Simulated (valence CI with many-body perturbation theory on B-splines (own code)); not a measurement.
**Fr5+: electric-dipole lines**

Level of theory: relativistic CI+MBPT: four valence electrons over a frozen Dirac-Fock core [Xe] 4f14 5d10, radial functions for each j: 11 s, 11 p, 10 d, 8 f, 5 g, 2 h, with the one-electron correlation potential Σ1 (screened to all orders), the two-electron term Σ2, the three-electron term Σ3, Breit, model QED; selected single and double excitations, second order for the rest, scaled by the run's own slope (own B-spline code, finite nucleus).

With an open or low-lying f shell, different configurations can be misplaced against each other by up to about 5,000 cm⁻¹. No measured levels were compared; by estimate levels hold to about 250 cm⁻¹ or 0.2 % of their energy and the worst to 1 %, as in measured heavy ions of charge 2 to 7; those with d or f electrons hold less well. The list stops below the first excitations out of the core.

Lines 101 to 150 of 375 in falling wavelength, among levels below 39.876 eV, chosen from the strongest by gf and those to the six lowest levels. Wavelengths and rates use the calculated energies, so an error of 400 cm⁻¹ moves a line at 3134 Å by 1.3 % and its rate by three times that or more. Electric multipoles are in the length gauge, E1 and E2 with the static RPA response of the core. Weak lines are less certain than strong ones. Lines between different terms over intervals too small for the method are left out, as are lines whose strength nearly cancels. The highest levels of a list are the least certain.

Levels are named by their leading jj configuration (3d3/2^4 stands for four electrons in 3d with j = 3/2), which in mixed levels can hold well under half, so a name can repeat and another be missing. Letters in brackets count levels of one name in rising energy.

```csv
λ vac (Å),Upper,Lower,A (s⁻¹),S (a.u.) with core polarisation,S without
3134,(6s^2 6p1/2 7p3/2) J=2,(6s^2 6p3/2 6d3/2) J=1,3.13e+05,2.38e-02,2.19e-02
3125,(6s^2 6p1/2 7p3/2) J=1,(6s^2 6p3/2 6d3/2) J=2,1.09e+05,4.94e-03,4.66e-03
3115,(6s^2 6p3/2 7s) J=2,(5f7/2 6s^2 6p3/2) J=3,2.84e+05,2.12e-02,2.01e-02
3096,(6s 6p1/2^2 6d3/2) J=1,(6s 6p3/2^3) J=2,3.77e+02,1.66e-05,3.87e-05
3060,(6s^2 6p1/2 7p3/2) J=2,(6s^2 6p3/2 6d3/2) J=3,3.09e+06,2.18e-01,2.10e-01
3054,(5f5/2 6s^2 6p3/2) J=1,(6s 6p1/2 6p3/2^2) J=1 [a],3.56e+06,1.50e-01,1.87e-01
3054,(6s 6p3/2^3) J=2,(5f5/2 6s^2 6p3/2) J=3,6.56e+05,4.61e-02,4.83e-02
3034,(5f7/2 6s^2 6p3/2) J=4,(6s^2 6p1/2 6d5/2) J=3,5.66e+06,7.02e-01,8.57e-01
3032,(6s^2 6p1/2 7p3/2) J=2,(6s^2 6p3/2 6d3/2) J=2,3.82e+02,2.63e-05,1.13e-04
3006,(5f5/2 6s^2 6p1/2) J=2,(6s 6p1/2^2 6p3/2) J=1,1.02e+07,6.85e-01,8.47e-01
2965,(6s^2 6p3/2 7s) J=1,(5f5/2 6s^2 6p3/2) J=1,8.47e+04,3.27e-03,3.12e-03
2936,(6s 6p1/2^2 6d3/2) J=2,(6s 6p3/2^3) J=2,2.05e+04,1.28e-03,1.91e-03
2880,(5f7/2 6s^2 6p3/2) J=2,(6s^2 6p1/2 7s) J=1,2.50e+05,1.47e-02,2.33e-02
2839,(5f5/2 6s 6p1/2^2) J=2,(6s^2 6p1/2 7p1/2) J=1,1.21e+06,6.85e-02,6.99e-02
2757,(6s^2 6p1/2 7p1/2) J=1,(6s 6p1/2 6p3/2^2) J=1 [b],6.89e+07,2.14e+00,2.26e+00
2729,(5f7/2 6s^2 6p3/2) J=2,(6s 6p1/2 6p3/2^2) J=2 [b],8.61e+05,4.32e-02,5.05e-02
2728,(5f7/2 6s^2 6p3/2) J=3,(6s^2 6p1/2 6d5/2) J=3,9.32e+05,6.54e-02,7.83e-02
2726,(6s^2 6p3/2 7s) J=1,(5f5/2 6s^2 6p3/2) J=2,8.57e+04,2.57e-03,3.70e-03
2717,(5f7/2 6s^2 6p3/2) J=3,(6s^2 6p1/2 6d5/2) J=2,7.88e+05,5.46e-02,6.68e-02
2682,(5f5/2 6s^2 6p3/2) J=2,(6s^2 6p1/2 6d5/2) J=3,7.86e+04,3.74e-03,5.94e-03
2672,(5f5/2 6s^2 6p3/2) J=2,(6s^2 6p1/2 6d5/2) J=2,2.19e+06,1.03e-01,1.27e-01
2633,(6s 6p3/2^3) J=1,(5f5/2 6s^2 6p3/2) J=1,9.85e+04,2.66e-03,2.64e-03
2600,(6s^2 6p3/2 7s) J=2,(5f5/2 6s^2 6p3/2) J=3,4.50e+04,1.95e-03,1.85e-03
2560,(6s 6p1/2^2 6d3/2) J=1,(6s^2 6p3/2 6d5/2) J=1,4.19e+03,1.04e-04,1.31e-04
2560,(6s^2 6p1/2 7p3/2) J=1,(6s^2 6p3/2 6d5/2) J=2,2.47e+05,6.14e-03,6.61e-03
2550,(6s 6p1/2^2 6d3/2) J=2,(6s^2 6p3/2 6d5/2) J=3,8.06e+03,3.30e-04,4.88e-04
2546,(5f5/2 6s^2 6p3/2) J=1,(6s 6p1/2 6p3/2^2) J=0,6.19e+06,1.51e-01,1.89e-01
2497,(6s^2 6p1/2 7p3/2) J=2,(6s^2 6p3/2 6d5/2) J=2,2.70e+04,1.04e-03,9.17e-04
2487,(6s^2 6p1/2 7p1/2) J=1,(6s^2 6p1/2 7s) J=0,1.17e+08,2.66e+00,2.82e+00
2476,(5f5/2 6s^2 6p3/2) J=1,(6s^2 6p1/2 6d5/2) J=2,3.24e+05,7.28e-03,9.59e-03
2449,(6s 6p1/2^2 6d3/2) J=2,(6s^2 6p3/2 6d5/2) J=1,8.86e+03,3.21e-04,4.10e-04
2449,(5f5/2 6s^2 6p3/2) J=2,(6s^2 6p1/2 6d3/2) J=1,2.23e+03,8.09e-05,1.88e-04
2443,(6s 6p3/2^3) J=1,(5f5/2 6s^2 6p3/2) J=2,1.98e+06,4.28e-02,4.17e-02
2418,(5f7/2 6s^2 6p3/2) J=2,(6s 6p1/2 6p3/2^2) J=1 [a],3.62e+05,1.26e-02,1.70e-02
2362,(6s^2 6p1/2 7p1/2) J=1,(6s^2 6p1/2 7s) J=1,1.77e+08,3.45e+00,3.65e+00
2343,(6s^2 6p1/2 7p1/2) J=0,(6s 6p1/2 6p3/2^2) J=1 [b],2.68e+08,1.70e+00,1.79e+00
2335,(5f5/2 6s 6p1/2^2) J=2,(5f7/2 6s^2 6p3/2) J=2,5.55e+03,1.74e-04,3.31e-04
2298,(5f5/2 6s^2 6p1/2) J=3,(6s 6p1/2^2 6p3/2) J=2,1.89e+05,7.93e-03,9.75e-03
2283,(5f5/2 6s^2 6p3/2) J=1,(6s^2 6p1/2 6d3/2) J=1,4.84e+05,8.53e-03,1.15e-02
2260,(6s^2 6p1/2 7p1/2) J=1,(6s 6p1/2 6p3/2^2) J=2 [b],1.24e+07,2.11e-01,2.12e-01
2244,(5f5/2 6s^2 6p3/2) J=3,(6s 6p1/2 6p3/2^2) J=3,2.14e+04,8.37e-04,8.60e-04
2236,(5f5/2 6s 6p1/2^2) J=3,(5f7/2 6s^2 6p3/2) J=2,8.38e+04,3.24e-03,4.32e-03
2197,(5f5/2 6s^2 6p3/2) J=4,(6s^2 6p1/2 6d5/2) J=3,2.07e+05,9.76e-03,1.14e-02
2177,(6s^2 6p3/2 6d5/2) J=2,(5f5/2 6s^2 6p1/2) J=2,2.88e+05,7.32e-03,7.22e-03
2118,(5f7/2 6s^2 6p3/2) J=4,(6s 6p1/2 6p3/2^2) J=3,5.82e+06,2.45e-01,3.07e-01
2080,(5f5/2 6s 6p1/2^2) J=3,(5f5/2 6s^2 6p3/2) J=4,2.43e+05,7.55e-03,9.90e-03
2058,(6s^2 6p3/2 6d5/2) J=2,(5f7/2 6s^2 6p1/2) J=3,5.31e+04,1.14e-03,1.32e-03
2051,(6s^2 6p1/2 7p1/2) J=0,(6s^2 6p1/2 7s) J=1,2.22e+08,9.44e-01,1.02e+00
2046,(5f7/2 6s^2 6p3/2) J=2,(6s^2 6p1/2 6d5/2) J=3,5.50e+06,1.16e-01,1.35e-01
2042,(6s^2 6p1/2 7p1/2) J=1,(6s 6p1/2 6p3/2^2) J=1 [a],1.39e+06,1.76e-02,2.10e-02
```

Time and hardware: the run behind this took 4.3 min (wall time) on one thread of Intel Xeon at 2.3 GHz. The host was shared with other jobs, which can slow a run.
